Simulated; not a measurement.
A geometry optimisation was started from the structure below. H8OSi3 (intended: SMILES O[SiH2][SiH2][SiH3]), bond O1-H5 stretched by 1.4 A.

```xyz
12

O      2.9338     0.2136     0.5138
Si     1.2815     0.5244     0.8580
Si    -0.0068    -0.6861    -0.5056
Si    -2.1501    -0.2656    -0.0454
H      3.2585     1.0586    -1.6984
H      0.9950     1.9530     0.6591
H      0.9924     0.1562     2.2517
H      0.2779    -0.3209    -1.9011
H      0.2693    -2.1156    -0.3015
H     -2.4262    -0.6260     1.3531
H     -3.0077    -1.0580    -0.9389
H     -2.4176     1.1664    -0.2448
```
Charge 0, spin multiplicity 1.

Question: What does the optimisation end at, by PBE0/def2-TZVP, restricted as run?

Answer: After 18 energy evaluations the energy has fallen by 150.5 kcal/mol and the intended bonds are there. Against the start: Newly counted as bonds: O1–H5 (2.39 → 0.96 Å). The end point (C1): minimum.

Final geometry:
Distances (Å): O1–Si2 1.654, O1–H5 0.958, Si2–Si3 2.349, Si2–H6 1.493, Si2–H7 1.484, Si3–Si4 2.342, Si3–H8 1.493, Si3–H9 1.491, Si4–H10 1.488, Si4–H11 1.488, Si4–H12 1.488; angles (°): Si2–O1–H5 117.6, O1–Si2–Si3 113.3, O1–Si2–H6 111.2, O1–Si2–H7 105.4, Si3–Si2–H6 108.1, Si3–Si2–H7 110.2, H6–Si2–H7 108.5, Si2–Si3–Si4 111.3, Si2–Si3–H8 109.3, Si2–Si3–H9 110.4, Si4–Si3–H8 108.7, Si4–Si3–H9 109.4, H8–Si3–H9 107.6, Si3–Si4–H10 110.1, Si3–Si4–H11 110.8, Si3–Si4–H12 110.1, H10–Si4–H11 108.6, H10–Si4–H12 108.5, H11–Si4–H12 108.6.

Bonds are judged by distance (1.2 times the sum of covalent radii, 1.32 for bridging hydrogen, 1.5 where pieces are held stiffly; atoms across a flat four-ring of two O, N, S or halogen bridges, and doubly bridged s-block atoms, are not joined).

The first relaxation and Hessian took around 10 core-minutes (rough).
